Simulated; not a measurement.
Calculated with an electronic-structure code (gas phase, PBE0-D4/def2-TZVP geometries, no zero-point term in ΔE). CCSD(T)/CBS adds triple-zeta CCSD(T) − MP2 to the extrapolated MP2 energy (def2 sets, frozen cores). This one scheme is used for every species. DFT in def2-TZVPP. No spin–orbit coupling; open shells (•) take unrestricted orbitals. Each species was taken in one conformer, which may not be the lowest.

Reaction (homolysis of the C–Si bond): `C[SiH2]N[SiH2]F` → `[CH3]`• + `F[SiH2]N[SiH2]`•

`C[SiH2]N[SiH2]F`:

```xyz
13

C    -2.134   -0.154    0.023
Si   -0.497   -0.377    0.887
N     0.752    0.644    0.241
Si    2.060    0.205   -0.759
F     1.664    0.176   -2.312
H    -2.889   -0.816    0.455
H    -2.044   -0.381   -1.042
H    -2.495    0.873    0.122
H    -0.670   -0.086    2.337
H    -0.003   -1.768    0.718
H     0.626    1.638    0.379
H     3.137    1.213   -0.633
H     2.492   -1.168   -0.418
```

`[CH3]`•:

Z-matrix (Å, degrees):
```
C
H 1 1.080
H 1 1.080 2 120.0
H 1 1.080 2 120.0 3 180.0
```

`F[SiH2]N[SiH2]`•:

```xyz
9

F    -2.111    0.138   -1.261
Si   -1.200    0.536   -0.007
N     0.471    0.348   -0.329
Si    1.450   -1.073   -0.147
H    -1.485    1.961    0.272
H    -1.568   -0.375    1.097
H     0.912    1.116   -0.818
H     0.737   -1.963    0.811
H     2.794   -0.689    0.380
```

```
          species  RPA@PBE/def2-TZVPP energy (Eh)
`C[SiH2]N[SiH2]F`                      -775.95516
         `[CH3]`•                       -39.87079
`F[SiH2]N[SiH2]`•                      -735.94127
```

Task: Work out ΔE.

Result: ΔE = (-39.87079) + (-735.94127) − (-775.95516) = 0.14310 Eh = +89.8 kcal/mol. CCSD(T)/CBS gives +95.4 kcal/mol.

Largest T1 diagnostic among the species: 0.014.

At CCSD(T), def2-SVP lies −5.7 kcal/mol from the extrapolated value and def2-TZVPP −2.5 kcal/mol: correlation converges slowly with the basis, and small sets miss more of it in the bonded molecule than in its fragments. In def2-TZVPP, CCSD(T) changes the Hartree–Fock value by +24.6 kcal/mol (the triples alone add +1.8 kcal/mol) and MP2 changes it by +27.7 kcal/mol; breaking electron pairs costs correlation energy, which Hartree–Fock lacks.

Wall times of runs on species here (4 to 13 atoms): PBE0-D4/def2-TZVPP single point (3 runs), 0.35 to 4.1 s each; CCSD(T)/def2-SVP single point (3 runs), 0.4 to 7 s each; PBE0-D4/def2-TZVP relaxation (3 runs), 1.4 to 39 s each; CCSD(T)/def2-TZVPP single point (3 runs), 1.1 s to 4.2 min each; PBE0-D4/def2-TZVP vibrational analysis (3 runs), 3.1 s to 1.8 min each. They ran on 2 to 4 threads of Arm Neoverse V1 or Intel Xeon Platinum 8581C (where recorded). Some hosts were shared, and the program was a development build.
